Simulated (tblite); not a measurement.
C6H8OSi.
Numbering: `[CH2:1]=[CH:2][C:3]1=[CH:4][CH:5]=[CH:6][Si@@H:7]1[OH:8]` (hydrogens: H9, H10 on C1; H11 on C2; H12 on C4; H13 on C5; H14 on C6; H15 on Si7; H16 on O8)

Computed with GFN2-xTB (tblite), gas phase: Langevin dynamics at 300 K from the optimised GFN2-xTB geometry, time step 0.5 fs, friction 0.01 fs⁻¹, 2000 steps. Over the second half of the run the saved frames average 303 K.

The optimised geometry, where the run starts:
```
atom  x, y, z in Å
C1      2.650    0.073   -0.231
C2      1.701   -0.784    0.140
C3      0.306   -0.446    0.225
C4     -0.642   -1.312    0.647
C5     -2.005   -0.819    0.678
C6     -2.192    0.447    0.279
Si7    -0.525    1.225   -0.156
O8     -0.347    1.817   -1.664
H9      3.687   -0.211   -0.285
H10     2.410    1.091   -0.490
H11     1.967   -1.805    0.396
H12    -0.433   -2.330    0.946
H13    -2.801   -1.476    1.004
H14    -3.166    0.906    0.272
H15    -0.110    2.355    0.660
H16    -0.507    1.276   -2.433
```

t = 125 fs, T = 260 K, E(pot) 0.417 eV above the start
```
atom  x, y, z in Å  |  force x, y, z in eV/Å
C1      2.375    0.182    0.050    0.216  -0.938  -0.141
C2      1.456   -0.760    0.056   -0.358  -0.351   0.251
C3      0.070   -0.471    0.237    0.232  -0.464  -0.224
C4     -0.821   -1.328    0.763    0.127  -1.043   0.125
C5     -2.161   -0.842    0.889   -0.150   1.372  -0.379
C6     -2.376    0.426    0.432   -0.857  -0.849   0.980
Si7    -0.765    1.123   -0.259   -0.383   0.639   0.517
O8     -0.758    1.549   -1.831   -0.233   0.700  -0.041
H9      3.382   -0.032   -0.130    1.238  -0.294  -0.103
H10     2.142    1.151    0.299   -0.492   1.932   0.124
H11     1.730   -1.794    0.007    0.145  -0.465  -0.279
H12    -0.582   -2.351    1.109   -0.028   0.700  -0.201
H13    -2.926   -1.430    1.355   -0.155  -0.196   0.124
H14    -3.358    0.849    0.696    0.633   0.083  -0.627
H15    -0.208    2.261    0.498   -0.172  -0.074   0.053
H16    -1.052    2.465   -1.966    0.235  -0.753  -0.180
```

t = 325 fs, T = 229 K, E(pot) 0.434 eV above the start
```
atom  x, y, z in Å  |  force x, y, z in eV/Å
C1      2.085   -0.013    0.073   -0.361  -0.904  -0.151
C2      1.075   -0.882    0.356    1.945   2.374  -0.805
C3     -0.280   -0.505    0.511    0.095   0.993  -0.488
C4     -1.085   -1.163    1.331   -1.297  -0.641   0.707
C5     -2.499   -0.835    1.215   -0.443  -1.178   0.348
C6     -2.829    0.134    0.351    1.383  -0.482   0.750
Si7    -1.272    0.980   -0.239    0.662  -0.258  -0.434
O8     -1.077    1.300   -1.831   -0.007  -0.888  -0.561
H9      3.062   -0.457   -0.103   -0.086   0.318   0.115
H10     2.040    1.076   -0.057   -0.379  -0.803   0.249
H11     1.329   -1.911    0.381    0.043  -0.758   0.274
H12    -0.763   -1.936    2.020   -0.067  -0.057  -0.187
H13    -3.215   -1.548    1.693    0.474   0.915  -0.278
H14    -3.812    0.384    0.194   -1.914   0.559  -0.407
H15    -0.964    2.289    0.306   -0.002   0.022   0.114
H16    -1.060    0.585   -2.501   -0.049   0.788   0.756
```

t = 500 fs, T = 246 K, E(pot) 0.431 eV above the start
```
atom  x, y, z in Å  |  force x, y, z in eV/Å
C1      1.811   -0.317   -0.036   -0.460   1.082  -1.777
C2      0.956   -0.673    0.892   -0.114  -0.902   2.283
C3     -0.494   -0.516    0.913    0.489   0.459  -1.149
C4     -1.383   -1.365    1.446    1.085  -0.747   0.882
C5     -2.765   -1.111    1.325   -1.360   0.264  -0.216
C6     -3.087   -0.013    0.621    0.410  -0.032  -0.042
Si7    -1.497    0.908    0.035   -0.471  -1.448   0.303
O8     -1.480    1.027   -1.597   -0.053  -0.059   0.345
H9      2.869   -0.349    0.086    0.291  -0.265  -0.020
H10     1.441    0.105   -0.996    0.381  -0.262   0.740
H11     1.444   -1.143    1.805   -0.883   0.452  -0.799
H12    -1.152   -2.245    2.024    0.579  -0.221   0.006
H13    -3.477   -1.839    1.782    0.481   0.805  -0.471
H14    -4.110    0.234    0.482   -0.461   0.396  -0.195
H15    -1.167    2.169    0.639    0.021   0.475   0.221
H16    -0.798    1.544   -2.012    0.065   0.002  -0.110
```

t = 725 fs, T = 245 K, E(pot) 0.548 eV above the start
```
atom  x, y, z in Å  |  force x, y, z in eV/Å
C1      2.029    0.224    0.399   -0.767  -0.976   1.103
C2      1.169   -0.786    0.698   -0.304   2.506  -0.918
C3     -0.248   -0.556    0.760    1.118   0.758  -0.029
C4     -1.104   -1.420    1.277   -0.324  -2.137   0.723
C5     -2.482   -1.057    1.401    0.405  -0.169  -0.531
C6     -2.749    0.188    0.994   -1.881  -0.690   0.293
Si7    -1.205    0.999    0.359   -0.074   0.962  -1.577
O8     -1.279    1.202   -1.322    0.484   0.402   1.160
H9      3.057   -0.067    0.459    0.451   0.518  -0.310
H10     1.735    1.291    0.394    0.254  -1.071  -0.243
H11     1.456   -1.788    0.819    0.669  -0.968   0.112
H12    -0.831   -2.430    1.581    0.172   0.113   0.024
H13    -3.199   -1.824    1.661   -0.056   0.272   0.296
H14    -3.816    0.383    1.065    0.295   0.922  -0.360
H15    -0.920    2.194    1.164    0.119  -0.015  -0.222
H16    -0.569    1.674   -1.788   -0.560  -0.427   0.479
```

t = 775 fs, T = 310 K, E(pot) 0.530 eV above the start
```
atom  x, y, z in Å  |  force x, y, z in eV/Å
C1      2.063    0.151    0.271    1.514   0.267  -0.457
C2      1.217   -0.612    0.898   -1.956  -2.527   1.668
C3     -0.225   -0.425    1.099    0.687  -1.466   0.132
C4     -1.026   -1.448    1.559   -0.682   2.786  -0.601
C5     -2.501   -1.125    1.471    1.618  -1.264   0.052
C6     -2.834    0.045    0.905    1.161  -0.707   0.404
Si7    -1.233    1.040    0.565   -1.300  -0.399  -0.738
O8     -1.160    1.313   -1.054   -0.012   0.153   0.456
H9      3.106   -0.120    0.189   -0.020  -0.114  -0.032
H10     1.835    1.071   -0.199   -0.432   0.718  -0.130
H11     1.496   -1.637    1.304    0.246   1.330  -0.470
H12    -0.646   -2.339    2.010   -0.079  -0.370  -0.083
H13    -3.079   -2.010    1.779   -0.389   0.919  -0.203
H14    -3.826    0.347    0.714   -0.760   0.154   0.015
H15    -1.245    2.200    1.414    0.269   0.490   0.132
H16    -0.321    1.211   -1.489    0.135   0.030  -0.146
```

t = 825 fs, T = 250 K, E(pot) 0.687 eV above the start
```
atom  x, y, z in Å  |  force x, y, z in eV/Å
C1      1.973    0.242    0.304   -1.229  -1.374   1.785
C2      1.218   -0.492    1.209    1.637   1.860  -1.959
C3     -0.197   -0.364    1.235    0.082   0.439  -0.123
C4     -1.010   -1.346    1.646    0.176  -1.460   0.425
C5     -2.421   -1.138    1.526    0.571   2.083   0.133
C6     -2.737    0.088    1.007   -2.733  -1.837  -0.060
Si7    -1.251    1.126    0.614    0.357  -1.030   1.827
O8     -0.909    1.642   -0.831    0.733   0.426  -2.670
H9      3.008    0.015    0.117    0.047   0.180   0.225
H10     1.526    1.052   -0.247    0.026  -0.261  -0.122
H11     1.690   -1.164    1.898    0.172  -0.481  -0.122
H12    -0.729   -2.362    1.991    0.327   0.815  -0.130
H13    -3.011   -1.825    2.091   -0.823  -0.220  -0.442
H14    -3.844    0.233    0.835    1.321   0.414   0.277
H15    -1.110    2.252    1.535   -0.046   0.088  -0.175
H16    -0.488    1.206   -1.606   -0.618   0.358   1.133
```

t = 1000 fs
```
atom  x, y, z in Å
C1      2.184    0.473    1.491
C2      1.312   -0.367    0.992
C3     -0.074   -0.063    0.917
C4     -0.960   -1.139    0.873
C5     -2.363   -0.704    0.824
C6     -2.597    0.608    0.603
Si7    -0.991    1.501    0.776
O8     -0.331    2.515   -0.350
H9      3.219    0.105    1.665
H10     1.927    1.419    1.819
H11     1.540   -1.418    0.634
H12    -0.584   -2.147    0.982
H13    -3.181   -1.444    0.819
H14    -3.681    0.936    0.405
H15    -1.056    2.268    2.045
H16    -0.713    3.378   -0.493
```

**Question.** Estimate the potential energy and the forces of this last frame.

**Answer.** 0.632 eV above the start.

```csv
atom,Fx (eV/Å),Fy (eV/Å),Fz (eV/Å)
C1,2.490,-1.609,0.189
C2,-0.483,-1.546,-0.684
C3,-0.727,-3.156,-0.580
C4,0.185,2.400,0.532
C5,-0.100,-0.673,-0.609
C6,-2.225,-0.711,-0.497
Si7,0.176,2.667,0.096
O8,-0.366,-0.483,0.292
H9,-0.707,0.665,-0.238
H10,-0.355,1.405,0.461
H11,0.179,1.283,0.620
H12,-0.494,-0.007,-0.112
H13,0.559,0.296,0.099
H14,1.826,-0.287,0.516
H15,0.022,-0.125,-0.091
H16,0.021,-0.119,0.007
```

The bond farthest from its length at the start is C3–Si7 (1.818 against 1.905 Å), and half the difference of its two atoms' forces along it is +2.25 eV/Å (positive lengthens). The largest atomic force is 3.29 eV/Å.

What follows is the cost of the whole dynamics run. The run took 39 s on one thread of an x86-64 server, no GPU, on a shared host.
